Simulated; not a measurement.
The nobelium ion No6+, 96 electrons, occupied as [Rn] 5f10.

Method: non-relativistic Kohn-Sham, PBE, spin-polarised, spherical densities, point nucleus; open shells are filled with parallel spins first (spin-orbit coupling, left out, can overturn this in heavy ions); relativity is left out, which matters for an element this heavy; computed with a radial shooting solver on a logarithmic mesh with Libxc functionals.

Energy parts (eV):
| part | energy |
|---|---|
| total | -892112.92 |
| kinetic | 891956.06 |
| electron-nucleus | -2108809.12 |
| Hartree | 338699.02 |
| exchange-correlation | -13958.87 |

Orbitals (lengths in bohr, moments of r in powers of bohr; <r^-3> diverges for s and p1/2; r(max) is where P^2 peaks):
1s up: occ. 1; eigenvalue (eV) -124553.7; r(max) 0.009840; <r> 0.01481; <r^2> 0.0002931
1s down: occ. 1; eigenvalue (eV) -124553.7; r(max) 0.009840; <r> 0.01481; <r^2> 0.0002931
2s up: occ. 1; eigenvalue (eV) -22129.28; r(max) 0.05309; <r> 0.06176; <r^2> 0.004466
2s down: occ. 1; eigenvalue (eV) -22129.19; r(max) 0.05309; <r> 0.06176; <r^2> 0.004466
2p up: occ. 3; eigenvalue (eV) -21488.04; r(max) 0.04103; <r> 0.05202; <r^2> 0.003270; <r^-3> 38840
2p down: occ. 3; eigenvalue (eV) -21487.99; r(max) 0.04103; <r> 0.05202; <r^2> 0.003270; <r^-3> 38840
3s up: occ. 1; eigenvalue (eV) -5830.485; r(max) 0.1426; <r> 0.1525; <r^2> 0.02648
3s down: occ. 1; eigenvalue (eV) -5829.459; r(max) 0.1426; <r> 0.1525; <r^2> 0.02648
3p up: occ. 3; eigenvalue (eV) -5509.496; r(max) 0.1333; <r> 0.1443; <r^2> 0.02403; <r^-3> 8992
3p down: occ. 3; eigenvalue (eV) -5508.549; r(max) 0.1333; <r> 0.1443; <r^2> 0.02403; <r^-3> 8993
3d up: occ. 5; eigenvalue (eV) -4909.597; r(max) 0.1034; <r> 0.1245; <r^2> 0.01800; <r^-3> 1655
3d down: occ. 5; eigenvalue (eV) -4908.893; r(max) 0.1034; <r> 0.1245; <r^2> 0.01800; <r^-3> 1656
4s up: occ. 1; eigenvalue (eV) -1611.977; r(max) 0.3067; <r> 0.3195; <r^2> 0.1147
4s down: occ. 1; eigenvalue (eV) -1611.591; r(max) 0.3067; <r> 0.3195; <r^2> 0.1147
4p up: occ. 3; eigenvalue (eV) -1458.274; r(max) 0.3025; <r> 0.3173; <r^2> 0.1139; <r^-3> 2445
4p down: occ. 3; eigenvalue (eV) -1457.863; r(max) 0.3025; <r> 0.3172; <r^2> 0.1138; <r^-3> 2445
4d up: occ. 5; eigenvalue (eV) -1170.234; r(max) 0.2887; <r> 0.3100; <r^2> 0.1101; <r^-3> 419.4
4d down: occ. 5; eigenvalue (eV) -1169.745; r(max) 0.2887; <r> 0.3099; <r^2> 0.1100; <r^-3> 419.4
4f up: occ. 7; eigenvalue (eV) -766.9407; r(max) 0.2399; <r> 0.2904; <r^2> 0.09742; <r^-3> 114.4
4f down: occ. 7; eigenvalue (eV) -766.1662; r(max) 0.2400; <r> 0.2903; <r^2> 0.09736; <r^-3> 114.4
5s up: occ. 1; eigenvalue (eV) -422.7502; r(max) 0.6130; <r> 0.6393; <r^2> 0.4559
5s down: occ. 1; eigenvalue (eV) -419.7809; r(max) 0.6124; <r> 0.6388; <r^2> 0.4552
5p up: occ. 3; eigenvalue (eV) -358.9597; r(max) 0.6262; <r> 0.6594; <r^2> 0.4870; <r^-3> 641.2
5p down: occ. 3; eigenvalue (eV) -355.9343; r(max) 0.6256; <r> 0.6589; <r^2> 0.4864; <r^-3> 643.2
5d up: occ. 5; eigenvalue (eV) -244.8291; r(max) 0.6568; <r> 0.7107; <r^2> 0.5713; <r^-3> 95.63
5d down: occ. 5; eigenvalue (eV) -241.7276; r(max) 0.6560; <r> 0.7105; <r^2> 0.5713; <r^-3> 95.88
5f up: occ. 7; eigenvalue (eV) -105.6387; r(max) 0.7367; <r> 0.8726; <r^2> 0.8872; <r^-3> 17.39
5f down: occ. 3; eigenvalue (eV) -102.6910; r(max) 0.7362; <r> 0.8777; <r^2> 0.8997; <r^-3> 17.29
6s up: occ. 1; eigenvalue (eV) -117.4727; r(max) 1.263; <r> 1.349; <r^2> 2.019
6s down: occ. 1; eigenvalue (eV) -115.9848; r(max) 1.269; <r> 1.359; <r^2> 2.047
6p up: occ. 3; eigenvalue (eV) -97.1878; r(max) 1.350; <r> 1.460; <r^2> 2.370; <r^-3> 124.1
6p down: occ. 3; eigenvalue (eV) -95.9820; r(max) 1.359; <r> 1.472; <r^2> 2.407; <r^-3> 120.6

The highest occupied level is 6p down at -95.982 eV. Virial ratio -V/T = 2.00018. The electron density at the nucleus is 7.687e+05 e/bohr^3. The density falls to 0.001 e/bohr^3 at r = 2.98 bohr.

Timing: the calculation behind this needed 0.24 s (wall time) on one thread (processor not recorded).
